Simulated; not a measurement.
Results of a calculation; reference values are marked as such.
Coulomb parameter of the 5f shell of the uranium ion U+ in the model configuration [Rn] 5f4 7s1, as a second difference U = [E(n + 0.25) + E(n - 0.25) - 2 E(n)] / (0.25)^2 with all orbitals relaxed. "Bare": the charge of the atom changes with n. "Screened": the 7s shell takes up the change at fixed total charge, which measures U(5f,5f) + U(7s,7s) - 2 U(5f,7s). Code: a radial shooting solver on a logarithmic mesh with Libxc functionals. Model: Dirac Kohn-Sham, PBE, spin-unpolarised, spherical densities, point nucleus; open shells are shared between the two j in proportion to 2j + 1.

case                 configuration  E - E(n) (eV)
start                 [Rn] 5f4 7s1          0.000
bare +0.25         [Rn] 5f4.25 7s1         -1.332
bare -0.25         [Rn] 5f3.75 7s1          1.941
screened +0.25  [Rn] 5f4.25 7s0.75          0.621
screened -0.25  [Rn] 5f3.75 7s1.25         -0.474

U(bare) = 9.745 eV, U(screened by 7s) = 2.352 eV.

Timing: 5 timed runs behind this needed 0.23 to 0.25 s of wall time each (median 0.24 s), on one thread (processor not recorded).
